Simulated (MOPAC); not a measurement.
MOPAC input (PM6):

```
PM6 FORCE THERMO(298,298) PRECISE LET CHARGE=1 GEO-OK AUX(PRECISION=9) THREADS=1
BrHg

Hg    0.00000000 1    0.00000000 1   -0.52680001 1
Br    0.00000000 1    0.00000000 1    1.46990275 1
```

Output:

```
 *******************************************************************************
 **                                                                           **
 **                              MOPAC v23.2.5                                **
 **                                                                           **
 *******************************************************************************
 ** MOPAC's Digital Object Identifier: https://doi.org/10.5281/zenodo.6511958 **
 **                                                                           **
 ** Please cite the open-source release paper for use of this MOPAC version:  **
 ** J. E. Moussa and J. J. P. Stewart (2026)                                  **
 ** MOPAC: An open-source semiempirical molecular orbital program             **
 ** J. Open Source Softw., 11(119), 8025, https://doi.org/10.21105/joss.08025 **
 *******************************************************************************

                              PM6 CALCULATION RESULTS

 *******************************************************************************
 *  PM6        - The PM6 Hamiltonian to be used
 *  GEO-OK     - OVERRIDE INTERATOMIC DISTANCE AND OTHER SAFETY CHECKS
 *
 *
 *
 *                 CHARGE ON SYSTEM = +1
 *
 *
 *
 *  LET        - OVERRIDE SOME SAFETY CHECKS
 *  PRECISE    - TIGHTER CRITERIA TO BE USED
 *  FORCE      - FORCE CALCULATION SPECIFIED
 *  AUX        - OUTPUT AUXILIARY INFORMATION
 *  THERMO     - THERMODYNAMIC QUANTITIES TO BE CALCULATED
 *******************************************************************************
PM6 FORCE THERMO(298,298) PRECISE LET CHARGE=1 GEO-OK AUX(PRECISION=9) THREADS=1
 BrHg

   ATOM   CHEMICAL          X               Y               Z
  NUMBER   SYMBOL      (ANGSTROMS)     (ANGSTROMS)     (ANGSTROMS)

     1      Hg          0.00000000  *   0.00000000  *  -0.52680001  *
     2      Br          0.00000000  *   0.00000000  *   1.46990275  *

          CARTESIAN COORDINATES

    NO.       ATOM           X           Y           Z

     1        Hg          0.0000      0.0000     -0.5268
     2        Br          0.0000      0.0000      1.4699

 General Reference for PM6:
 "Optimization of Parameters for Semiempirical Methods V: Modification of NDDO Approximations
 and Application to 70 Elements", J. J. P. Stewart, J. Mol. Mod., 13, 1173-1213 (2007)
 URL: https://link.springer.com/article/10.1007/s00894-007-0233-4

           Empirical Formula: Hg Br  =     2 atoms

      MOLECULAR POINT GROUP   :   C*v

      RHF CALCULATION, NO. OF DOUBLY OCCUPIED LEVELS = 4

 ALL CONVERGERS ARE NOW FORCED ON
 SHIFT=10, PULAY ON, CAMP-KING ON
 AND ITERATION COUNTER RESET

          HEAT OF FORMATION =     202.629974 KCALS/MOLE

          CARTESIAN COORDINATE DERIVATIVES

   NUMBER  ATOM         X            Y            Z

     1      Hg     -0.003413     0.000000     0.000000
     2      Br      0.003413     0.000000     0.000000

 DIPOLE           X         Y         Z       TOTAL
 POINT-CHG.     2.345     0.000    -0.000     2.345
 HYBRID        -1.260    -0.000    -0.000     1.260
 SUM            1.085    -0.000    -0.000     1.085

          GRADIENT NORM =   0.00483

          MOLECULAR WEIGHT =  280.49

          ROTATIONAL CONSTANTS IN CM(-1)

          A =    0.00000000   B =    0.07399723   C =    0.07399723

           PRINCIPAL MOMENTS OF INERTIA IN UNITS OF 10**(-40)*GRAM-CM**2

          A =        0.0000   B =      378.2946   C =      378.2946

          ORIENTATION OF MOLECULE IN FORCE CALCULATION

    NO.       ATOM         X         Y         Z

     1         Hg      -0.5688    0.0000    0.0000
     2         Br       1.4279    0.0000   -0.0000

    FIRST DERIVATIVES WILL BE USED IN THE CALCULATION OF SECOND DERIVATIVES

    FOR POINT-GROUP C*v  THERE ARE  84 UNIQUE SYMMETRY FUNCTIONS.

 ALL CONVERGERS ARE NOW FORCED ON
 SHIFT=10, PULAY ON, CAMP-KING ON
 AND ITERATION COUNTER RESET

 ALL CONVERGERS ARE NOW FORCED ON
 SHIFT=10, PULAY ON, CAMP-KING ON
 AND ITERATION COUNTER RESET

 ALL CONVERGERS ARE NOW FORCED ON
 SHIFT=10, PULAY ON, CAMP-KING ON
 AND ITERATION COUNTER RESET

 ALL CONVERGERS ARE NOW FORCED ON
 SHIFT=10, PULAY ON, CAMP-KING ON
 AND ITERATION COUNTER RESET

 ALL CONVERGERS ARE NOW FORCED ON
 SHIFT=10, PULAY ON, CAMP-KING ON
 AND ITERATION COUNTER RESET

 ALL CONVERGERS ARE NOW FORCED ON
 SHIFT=10, PULAY ON, CAMP-KING ON
 AND ITERATION COUNTER RESET

 ALL CONVERGERS ARE NOW FORCED ON
 SHIFT=10, PULAY ON, CAMP-KING ON
 AND ITERATION COUNTER RESET

 ALL CONVERGERS ARE NOW FORCED ON
 SHIFT=10, PULAY ON, CAMP-KING ON
 AND ITERATION COUNTER RESET

 ALL CONVERGERS ARE NOW FORCED ON
 SHIFT=10, PULAY ON, CAMP-KING ON
 AND ITERATION COUNTER RESET

 ALL CONVERGERS ARE NOW FORCED ON
 SHIFT=10, PULAY ON, CAMP-KING ON
 AND ITERATION COUNTER RESET

 ALL CONVERGERS ARE NOW FORCED ON
 SHIFT=10, PULAY ON, CAMP-KING ON
 AND ITERATION COUNTER RESET

 ALL CONVERGERS ARE NOW FORCED ON
 SHIFT=10, PULAY ON, CAMP-KING ON
 AND ITERATION COUNTER RESET

 ALL CONVERGERS ARE NOW FORCED ON
 SHIFT=10, PULAY ON, CAMP-KING ON
 AND ITERATION COUNTER RESET

 ALL CONVERGERS ARE NOW FORCED ON
 SHIFT=10, PULAY ON, CAMP-KING ON
 AND ITERATION COUNTER RESET

 ALL CONVERGERS ARE NOW FORCED ON
 SHIFT=10, PULAY ON, CAMP-KING ON
 AND ITERATION COUNTER RESET

 ALL CONVERGERS ARE NOW FORCED ON
 SHIFT=10, PULAY ON, CAMP-KING ON
 AND ITERATION COUNTER RESET

 ALL CONVERGERS ARE NOW FORCED ON
 SHIFT=10, PULAY ON, CAMP-KING ON
 AND ITERATION COUNTER RESET

 ALL CONVERGERS ARE NOW FORCED ON
 SHIFT=10, PULAY ON, CAMP-KING ON
 AND ITERATION COUNTER RESET

 ALL CONVERGERS ARE NOW FORCED ON
 SHIFT=10, PULAY ON, CAMP-KING ON
 AND ITERATION COUNTER RESET

 ALL CONVERGERS ARE NOW FORCED ON
 SHIFT=10, PULAY ON, CAMP-KING ON
 AND ITERATION COUNTER RESET

 ALL CONVERGERS ARE NOW FORCED ON
 SHIFT=10, PULAY ON, CAMP-KING ON
 AND ITERATION COUNTER RESET

 ALL CONVERGERS ARE NOW FORCED ON
 SHIFT=10, PULAY ON, CAMP-KING ON
 AND ITERATION COUNTER RESET

 ALL CONVERGERS ARE NOW FORCED ON
 SHIFT=10, PULAY ON, CAMP-KING ON
 AND ITERATION COUNTER RESET

 ALL CONVERGERS ARE NOW FORCED ON
 SHIFT=10, PULAY ON, CAMP-KING ON
 AND ITERATION COUNTER RESET

 ALL CONVERGERS ARE NOW FORCED ON
 SHIFT=10, PULAY ON, CAMP-KING ON
 AND ITERATION COUNTER RESET

 ALL CONVERGERS ARE NOW FORCED ON
 SHIFT=10, PULAY ON, CAMP-KING ON
 AND ITERATION COUNTER RESET

 ALL CONVERGERS ARE NOW FORCED ON
 SHIFT=10, PULAY ON, CAMP-KING ON
 AND ITERATION COUNTER RESET

 ALL CONVERGERS ARE NOW FORCED ON
 SHIFT=10, PULAY ON, CAMP-KING ON
 AND ITERATION COUNTER RESET

(To convert to Hartree/Bohr^2, multiply by (10^(-21) x N x a0^2)/(4.184 x 627.51) =  0.0642)

           FORCE MATRIX IN MILLIDYNES/ANGSTROM

                 Hg  1      Br  2
 ------------------------------
    Hg    1   1.867947
    Br    2   1.867757   1.867567

          HEAT OF FORMATION =     202.629974 KCALS/MOLE

          ZERO POINT ENERGY       0.337 KCAL/MOL

           NORMAL COORDINATE ANALYSIS (Total motion = 1 Angstrom)

   Root No.       1

                 1 Sig

                 235.5

           1   -0.2849
           2    0.0000
           3    0.0000
           4    0.7151
           5   -0.0000
           6   -0.0000

           MASS-WEIGHTED COORDINATE ANALYSIS (NORMAL COORDINATES)

   Root No.       1

                 1 Sig

                 235.5

           1   -0.5337
           2    0.0000
           3    0.0000
           4    0.8457
           5   -0.0000
           6   -0.0000

          DESCRIPTION OF VIBRATIONS

 VIBRATION          1    1Sig        ATOM PAIR     ENERGY CONTRIBUTION    RADIAL
 FREQUENCY           235.54         Hg1 -- Br2        +100.0% (100.0%)    100.0%
 TRANSITION DIPOLE   2.2233
 TRAVEL (Ang.)       0.0708
 REDUCED MASS       57.1418
 EFFECTIVE MASS    108.7240
 FORCE CONSTANT      1.8678

      SYMMETRY NUMBER FOR POINT-GROUP C*v =  1

          SYSTEM IS A GROUND STATE

 BrHg

          MOLECULE IS LINEAR

          THERE ARE  1 GENUINE VIBRATIONS IN THIS SYSTEM
          THIS THERMODYNAMICS CALCULATION IS LIMITED TO
          MOLECULES WHICH HAVE NO INTERNAL ROTATIONS

                    CALCULATED THERMODYNAMIC PROPERTIES
                                          *
   TEMP. (K)   PARTITION FUNCTION   H.O.F.    ENTHALPY  HEAT CAPACITY ENTROPY
                                   KCAL/MOL   CAL/MOLE    CAL/K/MOL  CAL/K/MOL

 298.00  VIB.     0.1472D+01                   317.9549     1.7862     1.8354
         ROT.     0.2799D+04                   592.1869     1.9872    17.7597
         INT.     0.4121D+04                   910.1418     3.7734    19.5951
         TRA.     0.4542D+28                  1480.4672     4.9680    42.7901
         TOT.                      202.630    2390.6089     8.7414    62.3853

   *: NOTE: HEATS OF FORMATION ARE RELATIVE TO THE
            ELEMENTS IN THEIR STANDARD STATE AT 298K
              (=  Standard Enthalpy of Formation).

            Hvib:  Zero-point energy is not included.
                   frequencies of less than zero cm-1 are not included.
            Hrot = (3/2)RT
            Htra = (3/2)RT + pV = (5/2)RT

            Heat capacity is Cp, not Cv

          For more information, see: HTTP://OpenMOPAC.net/Manual/thermochemistry.html

           FORCE CONSTANT IN CARTESIAN COORDINATES (Millidynes/A)

    ATOM   CHEMICAL       X               Y               Z
   NUMBER   SYMBOL  FORCE CONSTANT  FORCE CONSTANT  FORCE CONSTANT

      1      Hg        1.867757        0.000002        0.000002
      2      Br        1.867757        0.000002        0.000002

 **********************
 *                    *
 * JOB ENDED NORMALLY *
 *                    *
 **********************

 == MOPAC DONE ==
```

The dipole moment of an ion depends on the origin.
